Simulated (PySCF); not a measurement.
C3H7FOSi, SMILES C[SiH2]O/C=C\F. Heavy atoms are numbered as in [CH3:1][SiH2:2][O:3]/[CH:4]=[CH:5]\[F:6]. Hydrogens are named by the atom that carries them.

Geometry: B3LYP-D3(BJ)/def2-SVP. The structure was generated by enumeration; whether it is a known compound was not checked. The values are those of a single conformer.

Calculation: PBE/def2-TZVP (PySCF).

Atomic charges (e), one atom of each kind:

| atom | Mulliken | IAO | meta-Löwdin |
|---|---|---|---|
| C1 (CH3) | … | -0.74 | -0.60 |
| Si2 (SiH2) | 0.34 | 0.98 | 0.84 |
| O3 | -0.26 | -0.55 | -0.53 |
| C4 (CH) | … | -0.02 | 0.01 |
| C5 (CH) | … | 0.07 | 0.08 |
| F6 | … | -0.25 | -0.24 |
| H on C1 | 0.14 | 0.17 | 0.14 |
| H on Si2 | -0.05 | -0.15 | -0.12 |
| H on C4 | 0.10 | 0.14 | 0.12 |
| H on C5 | … | 0.15 | 0.13 |

Complete the blanks. (The exact figures need the calculation; the answer reports its results.)


- C1 (CH3), Mulliken: -0.46
- C4 (CH), Mulliken: -0.02
- C5 (CH), Mulliken: 0.03
- F6, Mulliken: -0.16
- H on C5, Mulliken: 0.10

Give the Mayer and Wiberg (Löwdin basis) orders of the bonds. (Estimate from the structure and the level; the computed values follow.)


```tsv
bond	Mayer	Wiberg
C1–Si2	1.04	1.27
Si2–O3	1.09	1.44
O3–C4	1.08	1.64
C4–C5	1.80	2.08
C5–F6	1.10	1.78
```
